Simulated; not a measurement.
C3H10MoN2O2 can be A, `C[N]=[Mo](=[O])([OH])[N](C)C`, or B, `C[N]=[Mo]([OH])(=[N]C)[O]C`.

Isolated molecules relaxed with PBE0-D4/def2-TZVP; ΔE leaves out vibrations. CBS: MP2 limit from def2 TZ/QZ plus the TZ coupled-cluster correction, frozen cores. Functionals use def2-TZVPP. B3LYP here is the variant with VWN-RPA as its local correlation; programs differ in this. def2 core potentials past Kr. For Mo outer-core shells are correlated without core-valence functions, which leaves a few kJ/mol of doubt a bond. Each species was taken in one conformer, which may not be the lowest.

(1) Which isomer does CCSD(T)/CBS put lower? Give the gap. (Estimate.)

(2) Give E(B) − E(A) in kcal/mol with CCSD(T)/def2-TZVPP, B3LYP, ωB97M-V, LDA (SPW92), r2SCAN-D4, CCSD(T)/def2-SVP, HF/def2-TZVPP. (Best estimate.)

Largest T1 diagnostic: 0.021.

Answers

(1) The calculation gave: A, by 14.0 kcal/mol.

(2) Computed: CCSD(T)/def2-TZVPP 14.8, B3LYP 12.6, ωB97M-V 15.1, LDA (SPW92) 15.8, r2SCAN-D4 15.5, CCSD(T)/def2-SVP 14.4, HF/def2-TZVPP 8.8. None reverses the order clearly.

Leaving LDA and LC-ωPBE aside and taking each functional with its dispersion term where it has one, the values, not all of them listed here, spread over 4.3 kcal/mol, from BHLYP-D4 to revPBE-D4. LDA lies +0.9 kcal/mol from PBE without D4. From r2SCAN to r2SCAN0 (25 % exact exchange), in def2-TZVPP and without D4, E(B) − E(A) moves by −1.2 kcal/mol.

Wall times of runs on species here (18 atoms): BHLYP-D4/def2-TZVPP single point (2 runs), 3.5 to 3.8 s each; CCSD(T)/def2-SVP single point (2 runs), 4.3 to 5.5 s each; B97M-V/def2-TZVPP single point (2 runs), 4.9 to 7.5 s each; PBE0-D4/def2-TZVP relaxation (2 runs), 17 to 68 s each. They ran on one NVIDIA H100 GPU, with 4 threads of AMD EPYC 7R13. The hosts and some GPUs were shared, so the times are rough. The program was a development build.
